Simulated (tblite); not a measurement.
Run record: tight-binding relaxation, `C#C[C@@H]1C[C@H]1NBC[SiH3]`.

Computed with GFN2-xTB geometry optimisation, gas phase (tblite 0.8.0). Start geometry: from a force field or distance geometry. A driver script takes a list of jobs; this job's settings line and coordinates (Å) are shown.

Command:
```bash
OMP_NUM_THREADS=1 python probes_run.py task.json out
```

Input:
```
{"job": {"kind": "relax", "xc": "GFN2-xTB", "basis": "xTB"}, "charge": 0, "multiplicity": 1}
C     -4.393400     1.505900    -0.031900
C     -3.534200     0.703200    -0.173000
C     -2.467800    -0.285800    -0.343700
C     -2.180500    -1.272000     0.740300
C     -1.218700    -0.173700     0.495300
N     -0.040400    -0.381200    -0.320600
B      1.254100    -0.277000     0.469300
C      2.381300     0.676600    -0.145000
Si     4.086700    -0.051300     0.071500
H     -5.178400     2.241400     0.077900
H     -2.389300    -0.744800    -1.375500
H     -1.896200    -2.315800     0.525200
H     -2.861800    -1.198300     1.628900
H     -1.223200     0.634300     1.256800
H     -0.044700     0.403700    -1.043300
H      1.682200    -1.334200     0.864900
H      2.290500     1.657700     0.331000
H      2.148000     0.783800    -1.227800
H      4.038100    -1.459300     0.480400
H      4.787700     0.110000    -1.206900
H      4.751100     0.793700     1.080600
```

Q: What does the run print?

A: 
```
step      E/eV     max force
  0    -672.62701    3.336
  1    -672.89573    6.678
  2    -673.29615    2.284
  3    -673.46306    0.957
  4    -673.54893    0.800
  5    -673.60616    0.623
  6    -673.66705    0.657
  7    -673.72920    0.713
  8    -673.77677    0.523
  9    -673.80991    0.447
... (123 lines left out)
133    -674.43568    0.021
134    -674.43577    0.024
135    -674.43588    0.021
136    -674.43598    0.017
137    -674.43604    0.015
138    -674.43609    0.015
139    -674.43615    0.016
140    -674.43621    0.015
141    -674.43625    0.011
142    -674.43627    0.007
```

«max force» is the largest atomic force in eV/Å.

Q: From which step on does the largest force stay under 0.1 eV/Å, and how much energy is left to gain from there?

A: From step 114 (0.085 eV/Å), 7.7 meV above the end.

In short: energy lowered by 41.7 kcal/mol over 142 steps; largest atomic force 0.007 eV/Å at the end.

Q: Where do the atoms end?

A: 0.999 Å rms from the input after alignment:
```
atom  x, y, z in Å
C1    -4.5972    0.9895    0.4009
C2    -3.5850    0.4639    0.0329
C3    -2.3742   -0.1661   -0.3807
C4    -1.8562   -1.3614    0.3888
C5    -1.1374   -0.0501    0.4885
N6     0.1388    0.1217   -0.1094
B7     1.1965    0.8910    0.3529
C8     2.5597    0.8753   -0.4351
Si9    3.6768   -0.5410    0.1688
H10   -5.4860    1.4518    0.7107
H11   -2.2234   -0.1693   -1.4549
H12   -1.3972   -2.1582   -0.1784
H13   -2.4273   -1.6984    1.2401
H14   -1.2385    0.5077    1.4107
H15    0.2395   -0.4192   -0.9584
H16    1.0544    1.4986    1.3471
H17    3.1098    1.8080   -0.3111
H18    2.4087    0.7417   -1.5081
H19    3.0034   -1.8318   -0.0261
H20    4.9201   -0.5490   -0.6122
H21    4.0058   -0.3877    1.5873
```

The run took 2.2 s of wall time on one thread, Arm Neoverse N1 (aarch64) (shared host).
Labels such as C1 count atoms from 1, the log's own numbers from 0.
